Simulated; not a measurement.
Reactions of C₂H₅BBrF (`CCB(F)Br`).

Isolated molecules relaxed with PBE0-D4/def2-TZVP; ΔE leaves out vibrations. CCSD(T)/CBS adds triple-zeta CCSD(T) − MP2 to the extrapolated MP2 energy (def2 sets, frozen cores). This one scheme is used for every species. DFT in def2-TZVPP. def2 core potentials past Kr. For Br, Sn outer-core shells are correlated without core-valence functions, which leaves a few kJ/mol of doubt a bond. Scalar relativity is left out up to krypton. One conformer a species, not always the lowest.

```json
{"reaction": "`CCB(F)Br` + H₂O → `CCB(O)Br` + H–F", "HF/CBS(def2) (kcal/mol)": "5.2", "PBE-D4 (kcal/mol)": "2.5", "B2PLYP (kcal/mol)": "3.3", "r2SCAN-D4 (kcal/mol)": "3.6", "CCSD(T)/CBS(def2) (kcal/mol)": "2.1"}
{"reaction": "`CCB(F)Br` + `C[CH2][Sn][Cl]` → `CCB(F)Cl` + `C[CH2][Sn][Br]`", "HF/CBS(def2) (kcal/mol)": "-7.1", "PBE-D4 (kcal/mol)": "-6.2", "B2PLYP (kcal/mol)": "-6.4", "r2SCAN-D4 (kcal/mol)": "-6.4", "CCSD(T)/CBS(def2) (kcal/mol)": "-6.1"}
{"reaction": "`CCB(F)Br` → `CB(Br)CF`", "HF/CBS(def2) (kcal/mol)": "44.0", "PBE-D4 (kcal/mol)": "41.3", "B2PLYP (kcal/mol)": "43.5", "r2SCAN-D4 (kcal/mol)": "42.8", "CCSD(T)/CBS(def2) (kcal/mol)": "43.7"}
{"reaction": "`CCB(F)Br` + H₂ → `FBBr` + ethane", "HF/CBS(def2) (kcal/mol)": "-8.5", "PBE-D4 (kcal/mol)": "-1.9", "B2PLYP (kcal/mol)": "-4.5", "r2SCAN-D4 (kcal/mol)": "-1.7", "CCSD(T)/CBS(def2) (kcal/mol)": "-2.5"}
{"reaction": "`CCB(F)Br` + CH₄ → `CCB(C)F` + HBr", "HF/CBS(def2) (kcal/mol)": "19.2", "PBE-D4 (kcal/mol)": "19.7", "B2PLYP (kcal/mol)": "19.8", "r2SCAN-D4 (kcal/mol)": "20.3", "CCSD(T)/CBS(def2) (kcal/mol)": "19.9"}
{"reaction": "`CCB(F)Br` + HCl → `CCB(Cl)Br` + H–F", "HF/CBS(def2) (kcal/mol)": "18.6", "PBE-D4 (kcal/mol)": "11.9", "B2PLYP (kcal/mol)": "14.4", "r2SCAN-D4 (kcal/mol)": "13.9", "CCSD(T)/CBS(def2) (kcal/mol)": "11.8"}
{"reaction": "`CCB(F)Br` + SiH₄ → `FB([SiH3])Br` + ethane", "HF/CBS(def2) (kcal/mol)": "8.3", "PBE-D4 (kcal/mol)": "4.5", "B2PLYP (kcal/mol)": "6.7", "r2SCAN-D4 (kcal/mol)": "6.4", "CCSD(T)/CBS(def2) (kcal/mol)": "6.7"}
{"reaction": "`CCB(F)Br` + H₂S → `CCB(S)Br` + H–F", "HF/CBS(def2) (kcal/mol)": "23.0", "PBE-D4 (kcal/mol)": "13.4", "B2PLYP (kcal/mol)": "17.0", "r2SCAN-D4 (kcal/mol)": "16.2", "CCSD(T)/CBS(def2) (kcal/mol)": "13.6"}
{"reaction": "`CCB(F)Br` + H₂O → `OCB(F)Br` + CH₄", "HF/CBS(def2) (kcal/mol)": "11.5", "PBE-D4 (kcal/mol)": "10.3", "B2PLYP (kcal/mol)": "11.3", "r2SCAN-D4 (kcal/mol)": "10.8", "CCSD(T)/CBS(def2) (kcal/mol)": "13.5"}
{"reaction": "`CCB(F)Br` + NH₃ → `NB(F)Br` + ethane", "HF/CBS(def2) (kcal/mol)": "-29.9", "PBE-D4 (kcal/mol)": "-26.5", "B2PLYP (kcal/mol)": "-28.2", "r2SCAN-D4 (kcal/mol)": "-27.3", "CCSD(T)/CBS(def2) (kcal/mol)": "-26.3"}
```

Largest T1 diagnostic: 0.013, for `C[CH2][Sn][Cl]`.

Wall times of runs on species here (2 to 13 atoms): PBE-D4/def2-TZVPP single point (23 runs), 0.1 to 4.2 s each; PBE0-D4/def2-TZVPP single point (23 runs), 0.05 to 5.5 s each; r2SCAN-D4/def2-TZVPP single point (23 runs), 0.2 to 8.5 s each; PBE0-D4/def2-TZVP relaxation (23 runs), 0.15 s to 1.8 min each; CCSD(T)/def2-TZVPP single point (23 runs), 0.1 s to 6.3 min each; PBE0-D4/def2-TZVP vibrational analysis (21 runs), 0.15 s to 3.9 min each. They ran on 2 to 4 threads of various AMD EPYC, Arm Neoverse and Intel Xeon processors (where recorded). Some hosts were shared, so the times are rough. The program was a development build.
